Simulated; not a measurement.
**Four-centre ligand exchange**

Start structure (C$_{2}$H$_{9}$AlO, singlet), relaxed at PBE0-D4/def2-TZVP:

| atom | x (Å) | y (Å) | z (Å) |
| --- | --- | --- | --- |
| Al1 | 0.2679 | -0.3302 | -0.2107 |
| C2 | 0.6717 | 1.4972 | -0.7738 |
| C3 | -1.5055 | -1.1266 | -0.2992 |
| O4 | 1.5278 | -1.3832 | 0.2614 |
| H5 | -0.2236 | 0.6615 | 2.1395 |
| H6 | 0.1770 | 0.0456 | 2.2923 |
| H7 | -0.1603 | 2.1782 | -0.5696 |
| H8 | 0.8514 | 1.5387 | -1.8540 |
| H9 | 1.5631 | 1.9028 | -0.2867 |
| H10 | -1.5619 | -2.0531 | 0.2777 |
| H11 | -2.2783 | -0.4464 | 0.0719 |
| H12 | -1.7738 | -1.3707 | -1.3328 |
| H13 | 2.4441 | -1.1136 | 0.2840 |

The step: C₂H₇AlO ([CH3][Al]([CH3])[OH]) + H₂ → CH₅AlO ([CH3][AlH][OH]) + CH₄; bonds formed: Al1–H6, C2–H5; bonds broken: Al1–C2, H5–H6. Program: an electronic-structure code. Basis: def2-TZVPP and def2-QZVPP. Cores are frozen in the correlated methods. Extrapolation: Hartree–Fock as exp(−7.88 √X), correlation as X^−2.97. Energies below are by CCSD(T) at an estimated basis limit (MP2 extrapolated from triple and quadruple zeta, plus CCSD(T) − MP2 in triple zeta).

**Question.** What are the electronic barrier and the energy of the step, from the start structure to the end structure? (An estimate is asked for; the value comes from the calculation.)

**Answer.** The calculation gives: Barrier 1.414 eV; step energy -0.283 eV (downhill); reverse barrier, their difference, 1.696 eV. Barrier and step energy count from the start structure, the reverse barrier from the end structure.

The saddle point: One imaginary mode of 1323i cm⁻¹.
```csv
pair,start (Å),saddle (Å),end (Å)
Al1–H6,2.53,1.76,1.59
C2–H5,3.16,1.49,1.09
Al1–C2,1.95,2.13,3.04
H5–H6,0.75,1.06,2.67
```

Zero-point energy (harmonic, PBE0-D4): ZPE is 2.642 eV at the start and 2.694 eV at the saddle, so the barrier goes from 1.414 to 1.465 eV.

No T1 diagnostic of these runs exceeds 0.011.

Labels in which every atom is bracketed show which atoms are joined, not bond orders.

For scale, one of the runs: CCSD(T)/def2-TZVPP, 261 basis functions, launched by `dft run in.yaml --threads 3 --pin off --events-out ev --progress --plain --max-ram 6092MiB`. The run took 3.3 min on 3 CPU threads of an Intel Xeon (shared host), with 2.5 GiB of host memory at its peak.
